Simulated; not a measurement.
The gallium ion Ga2+, 29 electrons, occupied as [Ar] 3d10 4s1.

Calculated with a radial shooting solver on a logarithmic mesh with Libxc functionals: Dirac Kohn-Sham, PBE, spin-unpolarised, spherical densities, finite nucleus; Fermi nuclear charge, rms radius 3.9973 fm.

Energy parts (eV):
| part | energy |
|---|---|
| total | -52872.336 |
| kinetic | 53922.772 |
| electron-nucleus | -126994.144 |
| Hartree | 22242.002 |
| exchange-correlation | -2042.966 |

Orbitals (lengths in bohr, moments of r in powers of bohr; <r^-3> diverges for s and p1/2; r(max) is where P^2 peaks):
orbital  occ.  eigenvalue (eV)       <r^4>  <r^-3>   r(max)      <r>
1s1/2       2        -10247.50  0.00002599       -  0.03178  0.04860
2s1/2       2        -1282.045    0.005432       -   0.1825   0.2176
2p1/2       2        -1137.239    0.003843       -   0.1445   0.1883
2p3/2       4        -1109.580    0.004087   860.7   0.1474   0.1918
3s1/2       2        -168.4101      0.3910       -   0.5647   0.6518
3p1/2       2        -121.6072      0.4974       -   0.5616   0.6719
3p3/2       4        -117.9846      0.5301   113.6   0.5699   0.6826
3d3/2       4         -39.6331       1.684   12.02   0.5318   0.7946
3d5/2       6         -39.1671       1.736   11.69   0.5348   0.8004
4s1/2       1         -26.0668       37.94       -    1.778    2.077

The highest occupied level is 4s1/2 at -26.067 eV. Summed over all electrons, <r^2> = 17.79 bohr^2, which gives a Langevin (diamagnetic) susceptibility term of -14.1 x 10^-6 cm^3/mol.

The run behind this needed 0.12 s on one thread (processor not recorded).
